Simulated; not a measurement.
Q: All-electron atom: neutral moscovium in [Rn] 5f14 6d10 7s2 7p3 (a chosen configuration; the ground configuration is not known). All-electron calculation, scalar-relativistic Kohn-Sham, MS2 meta-GGA, spin-unpolarised, spherical densities, finite nucleus; meta-GGA in the generalised Kohn-Sham scheme; Fermi nuclear charge, rms radius 6.1 fm (estimated from 0.836 A^(1/3) + 0.57 fm). Program: a radial shooting solver on a logarithmic mesh with Libxc functionals. Some entries of the table are withheld. Estimate them.

orbital,occ.,eigenvalue (eV),<r> (bohr),<1/r> (bohr^-1)
1s,2,-206955.1,0.009297,201.3
2s,2,-42735.45,0.03908,47.50
2p,6,(1),0.04012,32.57
3s,2,-11539.63,(2),16.76
3p,6,-8535.790,0.1131,12.77
3d,10,(3),0.1048,11.41
4s,2,-3349.955,0.2185,7.296
4p,6,-2379.421,0.2477,5.825
4d,10,-1724.356,0.2561,5.190
4f,14,-1131.262,0.2425,4.817
5s,2,(4),0.4297,3.458
5p,6,-571.7673,0.5003,2.793
5d,10,-330.6961,0.5620,2.393
6s,2,-176.0140,0.8629,1.601
5f,14,-112.0218,0.6557,1.973
6p,6,-85.9370,1.078,1.226
6d,10,-21.7940,1.469,0.8807
7s,2,-18.4121,2.060,0.6245
7p,3,-4.2494,3.271,0.3842

A: 
(1) 2p eigenvalue (eV): -31435.51
(2) 3s <r> (bohr): 0.1025
(3) 3d eigenvalue (eV): -6815.128
(4) 5s eigenvalue (eV): -895.5090

Timing: the run behind this took 0.19 s of wall time on one thread (processor not recorded).
